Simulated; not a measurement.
Reaction (isomerisation): `C/N=C(\C)[SiH3]` → `C=NC[SiH2]C`

Calculated with an electronic-structure code (gas phase, PBE0-D4/def2-TZVP geometries, no zero-point term in ΔE). CCSD(T)/CBS is the MP2 limit (def2-TZVPP, def2-QZVPP) plus CCSD(T) − MP2 in def2-TZVPP, frozen cores. Functionals use def2-TZVPP. B3LYP here is the variant with VWN-RPA as its local correlation; programs differ in this. Each species was taken in one conformer, which may not be the lowest.

| level | ΔE (kJ/mol) | difference from CCSD(T)/CBS |
| --- | --- | --- |
| PBE-D4 | -36.2 | 1.4 |
| r2SCAN-D4 | -38.3 | -0.7 |
| PBE0-D4 | -37.9 | -0.3 |
| B3LYP-D4 | -36.9 | 0.7 |
| ωB97X-V | -36.4 | 1.2 |
| ωB97M-V | -39.6 | -2.0 |
| B2PLYP | -38.4 | -0.8 |
| PBE | -37.0 | 0.6 |
| r2SCAN | -38.5 | -0.9 |
| PBE0 | -38.6 | -1.0 |
| B3LYP | -38.3 | -0.7 |
| HF/def2-TZVPP | -39.0 | -1.4 |
| MP2/def2-TZVPP | -39.0 | -1.4 |
| SCS-MP2/def2-TZVPP | -37.2 | 0.4 |
| CCSD/def2-TZVPP | -38.8 | -1.2 |
| CCSD(T)/def2-TZVPP | -37.5 | 0.1 |
| HF/def2-QZVPP | -38.9 | -1.3 |
| MP2/def2-QZVPP | -39.0 | -1.4 |
| SCS-MP2/def2-QZVPP | -37.3 | 0.3 |
| HF/CBS(def2) | -38.8 | -1.2 |
| MP2/CBS(def2) | -39.1 | -1.5 |
| CCSD/CBS(def2) | -38.9 | -1.3 |
| CCSD(T)/CBS | -37.6 | 0 |

Largest T1 diagnostic among the species: 0.012.

CCSD(T)/CBS has its own doubt, a few kJ/mol and more with outer-core shells, so smaller differences from it don't rank the levels.

Wall times of runs on species here (14 atoms): PBE-D4/def2-TZVPP single point (2 runs), 2.9 to 3.1 s each; B3LYP-D4/def2-TZVPP single point (2 runs), 5.5 to 6 s each; MP2/def2-QZVPP single point (2 runs), 33 to 43 s each; CCSD(T)/def2-TZVPP single point (2 runs), 2.7 to 4.8 min each. They ran on 4 threads of Arm Neoverse V1 or virtual AMD Turin. The hosts were shared, and the program was a development build.
